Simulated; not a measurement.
Effect of the nuclear size on the radium ion Ra3+, [Hg] 6p5. All-electron calculation, Dirac Kohn-Sham, relativistic LDA (MacDonald-Vosko exchange, VWN5 correlation), spin-unpolarised, spherical densities, finite nucleus; open shells are shared between the two j in proportion to 2j + 1; Fermi nuclear charge, rms radius 5.7211 fm. Program: a radial shooting solver on a logarithmic mesh with Libxc functionals. The rms radius is varied about that value; shifts are against it.

rms radius (fm) = 4.6226: total energy shift (eV) -85.5; density at nucleus (e/bohr^3) 4.86e+06; 1s1/2 shift (meV) -33300; 2s1/2 shift (meV) -5370; 5p1/2 shift (meV) -0.598; 6s1/2 shift (meV) -14.1; 6p1/2 shift (meV) 0.460; 6p3/2 shift (meV) 1.44; 7s1/2 (empty) shift (meV) -3.24
rms radius (fm) = 5.3435: total energy shift (eV) -30.4; density at nucleus (e/bohr^3) 4.514e+06; 1s1/2 shift (meV) -11800; 2s1/2 shift (meV) -1910; 5p1/2 shift (meV) -0.217; 6s1/2 shift (meV) -5.00; 6p1/2 shift (meV) 0.163; 6p3/2 shift (meV) 0.511; 7s1/2 (empty) shift (meV) -1.15
rms radius (fm) = 5.7211: total energy shift (eV) 0; density at nucleus (e/bohr^3) 4.359e+06; 1s1/2 shift (meV) 0.000; 2s1/2 shift (meV) 0.000; 5p1/2 shift (meV) 0.000; 6s1/2 shift (meV) 0.000; 6p1/2 shift (meV) 0.000; 6p3/2 shift (meV) 0.000; 7s1/2 (empty) shift (meV) 0.000
rms radius (fm) = 6.1159: total energy shift (eV) 32.9; density at nucleus (e/bohr^3) 4.213e+06; 1s1/2 shift (meV) 12800; 2s1/2 shift (meV) 2060; 5p1/2 shift (meV) 0.240; 6s1/2 shift (meV) 5.41; 6p1/2 shift (meV) -0.175; 6p3/2 shift (meV) -0.553; 7s1/2 (empty) shift (meV) 1.24
rms radius (fm) = 6.8653: total energy shift (eV) 98.1; density at nucleus (e/bohr^3) 3.971e+06; 1s1/2 shift (meV) 38200; 2s1/2 shift (meV) 6160; 5p1/2 shift (meV) 0.734; 6s1/2 shift (meV) 16.1; 6p1/2 shift (meV) -0.521; 6p3/2 shift (meV) -1.65; 7s1/2 (empty) shift (meV) 3.72

Slopes of the eigenvalues against <r^2> in GHz/fm^2, as finite differences over the two radii next to the reference (eigenvalue slopes, not the field-shift constants of lines): 1s1/2 673000, 2s1/2 109000, 5p1/2 12.5, 6s1/2 284, 6p1/2 -9.24, 6p3/2 -29.1, 7s1/2 (empty) 65.5.

Time and hardware: 5 timed runs behind this took 0.16 to 0.17 s of wall time each (median 0.17 s), on one thread (processor not recorded).
